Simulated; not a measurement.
Reactions of CH₄ClFOSn, SMILES `O[CH2][SnH]([F])[Cl]`.

Isolated molecules relaxed with PBE0-D4/def2-TZVP; ΔE leaves out vibrations. CCSD(T)/CBS is the MP2 limit (def2-TZVPP, def2-QZVPP) plus CCSD(T) − MP2 in def2-TZVPP, frozen cores. This one scheme is used for every species. DFT in def2-TZVPP. B3LYP here is the variant with VWN-RPA as its local correlation; programs differ in this. Elements past krypton have def2 core potentials. For Sn outer-core shells are correlated without core-valence functions, which leaves a few kJ/mol of doubt a bond. One conformer a species, not always the lowest.

```
                                                                        reaction  PBE0-D4 (kJ/mol)  B3LYP-D4 (kJ/mol)  CCSD(T)/CBS(def2) (kJ/mol)
                     `O[CH2][SnH]([F])[Cl]` + HCl → `[F][SnH]([Cl])[Cl]` + CH₃OH              -104               -105                        -103
                   `O[CH2][SnH]([F])[Cl]` + CH₃SH → `C[S][SnH]([F])[Cl]` + CH₃OH               -88                -88                         -88
`O[CH2][SnH]([F])[Cl]` + `CN[SiH](S)Cl` → `C[NH][SnH]([F])[Cl]` + `OC[SiH](S)Cl`                53                 55                          51
         `O[CH2][SnH]([F])[Cl]` + `CCC(C)N` → `[NH2][SnH]([F])[Cl]` + `CCC(C)CO`               -62                -61                         -69
      `O[CH2][SnH]([F])[Cl]` + `OC(F)(F)F` → `[F][SnH]([Cl])[O]C(F)(F)F` + CH₃OH               -40                -48                         -49
               `O[CH2][SnH]([F])[Cl]` + `COCOC` → `C[O][SnH]([F])[Cl]` + `COCCO`               -61                -63                         -71
              `O[CH2][SnH]([F])[Cl]` + `CCNC` → `CC[N](C)[SnH]([F])[Cl]` + CH₃OH               -23                -26                         -35
```

Largest T1 diagnostic: 0.014, for `C[O][SnH]([F])[Cl]`.

Wall times of runs on species here (2 to 18 atoms): PBE0-D4/def2-TZVPP single point (19 runs), 0.2 to 6.5 s each on 2 to 4 threads, plus one NVIDIA H100 GPU for 3 of the runs; PBE0-D4/def2-TZVP vibrational analysis (13 runs), 1.5 s to 4 min each on 2 to 4 threads, plus one NVIDIA H100 GPU for one of the runs. They ran on various AMD EPYC, Arm Neoverse and Intel Xeon processors (where recorded). Some hosts and some GPUs were shared, and the program was a development build.
